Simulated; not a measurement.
The einsteinium ion Es8+, 91 electrons, occupied as [Rn] 5f5.

All-electron calculation, scalar-relativistic Kohn-Sham, PBE, spin-polarised, spherical densities, finite nucleus; open shells are filled with parallel spins first (spin-orbit coupling, left out, can overturn this in heavy ions); Fermi nuclear charge, rms radius 5.85 fm (estimated from 0.836 A^(1/3) + 0.57 fm). Program: a radial shooting solver on a logarithmic mesh with Libxc functionals.

Energy parts (eV):
total: -919163.42
kinetic: 1117110.04
electron-nucleus: -2348051.21
Hartree: 326328.98
exchange-correlation: -14551.23

Orbitals (lengths in bohr, moments of r in powers of bohr; <r^-3> diverges for s and p1/2):
orbital  occ.  eigenvalue (eV)   <1/r>  <r^-3>      <r>
1s down     1        -139120.7   140.8       -  0.01220
1s up       1        -139120.7   140.8       -  0.01220
2s up       1        -26883.42   33.25       -  0.05115
2s down     1        -26883.39   33.25       -  0.05115
2p up       3        -21738.35   26.56   65320  0.04873
2p down     3        -21738.31   26.56   65320  0.04873
3s up       1        -7046.395   12.16       -   0.1322
3s down     1        -7045.480   12.16       -   0.1322
3p up       3        -5641.816   10.31   16310   0.1382
3p down     3        -5640.843   10.31   16320   0.1382
3d up       5        -4556.609   9.473    1685   0.1262
3d down     5        -4555.840   9.474    1685   0.1262
4s up       1        -1968.993   5.334       -   0.2840
4s down     1        -1968.426   5.333       -   0.2841
4p up       3        -1511.228   4.595    4464   0.3092
4p down     3        -1510.759   4.595    4462   0.3092
4d up       5        -1097.890   4.146   426.6   0.3196
4d down     5        -1097.358   4.146   426.4   0.3195
4f up       7        -677.7070   3.809   98.23   0.3097
4f down     7        -676.8416   3.809   98.21   0.3096
5s up       1        -553.8937   2.469       -   0.5762
5s down     1        -551.1005   2.476       -   0.5750
5p up       3        -406.6450   2.111    1159   0.6500
5p down     3        -403.1228   2.118    1168   0.6485
5d up       5        -263.8294   1.795   95.42   0.7414
5d down     5        -259.8343   1.800   96.11   0.7403
6s up       1        -175.0169   1.145       -    1.173
6s down     1        -171.9212   1.134       -    1.181
6p up       3        -132.5555  0.9549   262.7    1.374
6p down     3        -130.3645  0.9428   253.9    1.387
5f up       5        -128.9502   1.377   14.53   0.9366
5f down     0        -125.0196   1.370   14.43   0.9434

The highest occupied level is 5f up at -128.95 eV. The electron density at the nucleus is 1.256e+07 e/bohr^3 (large components only).

Run time: the run behind this took 0.34 s (wall time) on one thread (processor not recorded).
